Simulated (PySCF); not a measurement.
Compound: Ag(py)(N(SiH3)2), C5H11AgN2Si2 (singlet state).
SMILES: `[SiH3][N]([SiH3])[Ag]<-[n]1ccccc1`

The closed-shell ground state was solved at several levels (PySCF, density fitting, gas phase). Geometry: PBE0-D3(BJ)/def2-SVP; no solvent, vibrations or thermal averaging. Atoms past krypton carry effective core potentials; spin–orbit coupling is left out.

```
                          level  basis functions  HOMO (eV)  LUMO (eV)  gap (eV)  dipole (D)
            CAM-B3LYP/def2-SVPD              310      -7.08      -1.24      5.84       11.51
PBE0/pcSseg-1 (def2-TZVP on Ag)              262      -5.78      -2.32      3.46       11.39
```

What might B3LYP/pcSseg-1 (def2-TZVP on Ag) (262 basis functions) give for the same quantities?

HOMO -5.57 eV, LUMO -2.48 eV, gap 3.09 eV, dipole 11.27 D.

Over all these levels, which gives the widest orbital gap and which the narrowest?

CAM-B3LYP/def2-SVPD (range-separated hybrid) has the widest, 5.84 eV, and B3LYP/pcSseg-1 (def2-TZVP on Ag) (global hybrid, 20 % exact exchange) the narrowest, 3.09 eV. Functional and basis both differ between the two, so the spread mixes both effects.

How far do the dipole and the HOMO energy spread over the levels?

The dipole runs from 11.27 to 11.51 D (mean 11.39 D) and the HOMO from -7.08 to -5.57 eV.

Wall times with 21 atoms in the input: B3LYP/pcSseg-1 Ag:def2-TZVP NMR shielding, 94 s; PBE0/pcSseg-1 Ag:def2-TZVP NMR shielding, 2.1 min; TDDFT CAM-B3LYP/def2-SVPD, 4.3 min. They ran on one thread of Arm Neoverse V1. The times give a sense of scale, and aren't a controlled comparison. The hosts were shared with other jobs, which can slow a run.
